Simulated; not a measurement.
Calculated with an electronic-structure code (gas phase, PBE0-D4/def2-TZVP geometries, no zero-point term in ΔE). CCSD(T)/CBS is the MP2 limit (def2-TZVPP, def2-QZVPP) plus CCSD(T) − MP2 in def2-TZVPP, frozen cores. DFT in def2-TZVPP. B3LYP here is the variant with VWN-RPA as its local correlation; programs differ in this. HSE06 is defined as in plane-wave codes. Elements past krypton have def2 core potentials. For W outer-core shells are correlated without core-valence functions, which leaves a few kJ/mol of doubt a bond. One conformer a species, not always the lowest.

Consider the formal exchange of groups at a W–O bond: `C[N]=[W]([OH])([F])([Cl])[Cl]` + `Clc1ccsc1` → `C[N]=[W]([F])([Cl])([Cl])[Cl]` + `Oc1ccsc1`.

```csv
level,ΔE (kJ/mol),difference from CCSD(T)/CBS
LDA (SPW92),-41.7,-11.0
PBE-D4,-38.8,-8.1
revPBE-D4,-36.8,-6.1
BLYP-D4,-34.9,-4.2
B97M-V,-41.0,-10.3
PBE0-D4,-44.4,-13.7
r2SCANh-D4,-43.1,-12.4
r2SCAN0-D4,-46.1,-15.4
HSE06-D4,-44.4,-13.7
BHLYP-D4,-48.0,-17.3
CAM-B3LYP-D4,-39.9,-9.2
ωB97M-V,-40.6,-9.9
B2PLYP,-35.0,-4.3
PBE-QIDH,-40.9,-10.2
PBE,-38.9,-8.2
revPBE,-38.5,-7.8
BLYP,-35.5,-4.8
r2SCAN,-41.1,-10.4
PBE0,-44.4,-13.7
B3LYP,-40.3,-9.6
r2SCANh,-43.0,-12.3
HSE06,-44.3,-13.6
BHLYP,-46.9,-16.2
CAM-B3LYP,-39.7,-9.0
LC-ωPBE,-41.3,-10.6
HF/def2-SVP,-74.9,-44.2
MP2/def2-SVP,-39.9,-9.2
CCSD/def2-SVP,-46.6,-15.9
CCSD(T)/def2-SVP,-43.1,-12.4
HF/def2-TZVPP,-58.3,-27.6
MP2/def2-TZVPP,-28.5,2.2
SCS-MP2/def2-TZVPP,-27.6,3.1
CCSD/def2-TZVPP,-35.3,-4.6
CCSD(T)/def2-TZVPP,-30.7,0.0
HF/def2-QZVPP,-59.6,-28.9
MP2/def2-QZVPP,-28.9,1.8
SCS-MP2/def2-QZVPP,-28.2,2.5
HF/CBS(def2),-59.7,-29.0
MP2/CBS(def2),-28.5,2.2
CCSD/CBS(def2),-35.3,-4.6
CCSD(T)/CBS,-30.7,0
```

Largest T1 diagnostic among the species: 0.019.

From PBE to PBE0 (25 % exact exchange), in def2-TZVPP and without D4, ΔE moves by −5.5 kJ/mol. At CCSD(T), def2-SVP lies −12.4 kJ/mol from the extrapolated value and def2-TZVPP +0.0 kJ/mol. Leaving LDA and LC-ωPBE aside and taking each functional with its dispersion term where it has one, the values spread over 13.2 kJ/mol, from BHLYP-D4 to BLYP-D4.

CCSD(T)/CBS has its own doubt, a few kJ/mol and more with outer-core shells, so smaller differences from it don't rank the levels.

Wall-clock times of runs on species here (9 to 11 atoms): BLYP-D4/def2-TZVPP single point (4 runs), 1.4 to 12 s each on 2 to 4 threads, plus one NVIDIA H100 GPU for 2 of the runs; BHLYP-D4/def2-TZVPP single point (4 runs), 2.3 to 9.5 s each on 2 to 4 threads, plus one NVIDIA H100 GPU for 2 of the runs; CAM-B3LYP-D4/def2-TZVPP single point (4 runs), 2.7 to 11 s each on 2 to 4 threads, plus one NVIDIA H100 GPU for 2 of the runs; PBE0-D4/def2-TZVP vibrational analysis (4 runs), 1.8 to 3.8 min each on 2 to 4 threads, plus one NVIDIA H100 GPU for 2 of the runs. They ran on various AMD EPYC and Intel Xeon processors. The hosts and some GPUs were shared, so the times are rough. The program was a development build.
